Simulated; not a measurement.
The gradient vanishes at this geometry of BBr3, reached from a start meant as BBr3.

```xyz
4

B     -0.0365     0.1704     0.5450
Br    -1.4534    -0.9730    -0.4098
Br    -0.1722     1.4287    -1.0752
Br     1.6621    -0.6262     0.9400
```
Charge 0, spin multiplicity 3.

A frequency calculation with PBE0/def2-TZVP, unrestricted follows. What does it show?

Minimum. Vibrational wavenumbers (cm⁻¹): 118, 143, 194, 415, 438, 720. At this level the state lies 3.80 eV above the end found at multiplicity 1. At this point <S²> = 2.01.
